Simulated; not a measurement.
Cs III, configuration [Kr] 4d10 5s2 5p4.5 4f0.5 (fractional occupations, a model configuration). All-electron calculation, scalar-relativistic Kohn-Sham, AM05, spin-polarised, spherical densities, point nucleus; open shells are filled with parallel spins first (spin-orbit coupling, left out, can overturn this in heavy ions). Program: a radial shooting solver on a logarithmic mesh with Libxc functionals.

Local quantities along the radius. ELF = 1/(1 + alpha^2) is the electron localisation function; alpha = (tau - tau_W)/tau_unif compares the Pauli kinetic energy density with that of the uniform gas (summed over spins); r v_xc is r times the local exchange-correlation potential of spin up (hartree bohr); s = |grad rho|/(2 (3 pi^2)^(1/3) rho^(4/3)) is the reduced gradient. tau is taken from the large components.

| r (bohr) | ELF | alpha | r v_xc | s |
|---|---|---|---|---|
| 0.001891 | 0.999 | 0.02495 | -0.1022 | 0.6128 |
| 0.002184 | 0.999 | 0.02579 | -0.1151 | 0.5870 |
| 0.002522 | 0.999 | 0.02692 | -0.1296 | 0.5661 |
| 0.002936 | 0.999 | 0.02850 | -0.1469 | 0.5488 |
| 0.003391 | 0.999 | 0.03044 | -0.1651 | 0.5366 |
| 0.003916 | 0.999 | 0.03295 | -0.1851 | 0.5284 |
| 0.004522 | 0.999 | 0.03620 | -0.2071 | 0.5239 |
| 0.005223 | 0.998 | 0.04043 | -0.2310 | 0.5231 |
| 0.006032 | 0.998 | 0.04601 | -0.2567 | 0.5260 |
| 0.007022 | 0.997 | 0.05395 | -0.2857 | 0.5333 |
| 0.008109 | 0.996 | 0.06428 | -0.3145 | 0.5445 |
| 0.009365 | 0.994 | 0.07865 | -0.3442 | 0.5599 |
| 0.01082 | 0.990 | 0.09913 | -0.3742 | 0.5799 |
| 0.01249 | 0.984 | 0.1291 | -0.4037 | 0.6046 |
| 0.01454 | 0.970 | 0.1771 | -0.4331 | 0.6354 |
| 0.01679 | 0.942 | 0.2477 | -0.4583 | 0.6675 |
| 0.0194 | 0.887 | 0.3574 | -0.4798 | 0.6989 |
| 0.0224 | 0.783 | 0.5264 | -0.4967 | 0.7221 |
| 0.02587 | 0.626 | 0.7722 | -0.5095 | 0.7236 |
| 0.03012 | 0.453 | 1.099 | -0.5214 | 0.6819 |
| 0.03478 | 0.347 | 1.373 | -0.5389 | 0.5895 |
| 0.04017 | 0.322 | 1.452 | -0.5732 | 0.4627 |
| 0.04639 | 0.378 | 1.283 | -0.6246 | 0.3488 |
| 0.05357 | 0.500 | 1.001 | -0.6837 | 0.2885 |
| 0.06237 | 0.641 | 0.7482 | -0.7491 | 0.2890 |
| 0.07203 | 0.728 | 0.6118 | -0.8082 | 0.3321 |
| 0.08318 | 0.749 | 0.5785 | -0.8559 | 0.3973 |
| 0.09607 | 0.698 | 0.6578 | -0.8850 | 0.4664 |
| 0.1109 | 0.563 | 0.8811 | -0.8931 | 0.5109 |
| 0.1281 | 0.399 | 1.226 | -0.8933 | 0.4852 |
| 0.1492 | 0.326 | 1.437 | -0.9228 | 0.3623 |
| 0.1723 | 0.399 | 1.227 | -0.9901 | 0.2443 |
| 0.1989 | 0.568 | 0.8721 | -1.072 | 0.2203 |
| 0.2298 | 0.710 | 0.6395 | -1.146 | 0.2842 |
| 0.2653 | 0.761 | 0.5598 | -1.188 | 0.4002 |
| 0.3089 | 0.702 | 0.6512 | -1.171 | 0.5560 |
| 0.3567 | 0.478 | 1.046 | -1.089 | 0.6840 |
| 0.412 | 0.231 | 1.827 | -0.9896 | 0.6249 |
| 0.4758 | 0.222 | 1.870 | -1.026 | 0.3265 |
| 0.5495 | 0.470 | 1.062 | -1.122 | 0.1818 |
| 0.6397 | 0.718 | 0.6274 | -1.217 | 0.2598 |
| 0.7388 | 0.765 | 0.5544 | -1.266 | 0.4036 |
| 0.8532 | 0.695 | 0.6617 | -1.241 | 0.5638 |
| 0.9854 | 0.519 | 0.9620 | -1.153 | 0.7084 |
| 1.138 | 0.329 | 1.429 | -1.051 | 0.7592 |
| 1.325 | 0.282 | 1.595 | -1.012 | 0.6565 |
| 1.53 | 0.422 | 1.170 | -1.039 | 0.5655 |
| 1.767 | 0.636 | 0.7566 | -1.063 | 0.6169 |
| 2.041 | 0.737 | 0.5979 | -1.047 | 0.7975 |
| 2.357 | 0.706 | 0.6456 | -0.9649 | 1.095 |
| 2.722 | 0.540 | 0.9236 | -0.8223 | 1.545 |
| 3.169 | 0.243 | 1.765 | -0.6501 | 2.277 |
| 3.659 | 0.056 | 4.125 | -0.5096 | 3.320 |
| 4.226 | 0.008 | 10.92 | -0.4037 | 4.707 |
| 4.881 | 0.002 | 25.57 | -0.3260 | 6.130 |
| 5.637 | 0.000 | 45.36 | -0.2687 | 7.481 |
| 6.562 | 0.000 | 72.97 | -0.2239 | 9.918 |
| 7.578 | 0.000 | 123.7 | -0.1902 | 14.69 |
| 8.752 | 0.000 | 243.3 | -0.1603 | 24.09 |

On this mesh the ELF has minima near r = 0.040, 0.15, 0.48, 1.3 bohr, which separate the shells, and maxima near 0.083 (0.75), 0.27 (0.76), 0.74 (0.76), 2.0 (0.74).

The run behind this took 0.3 s (wall time) on one thread (processor not recorded).
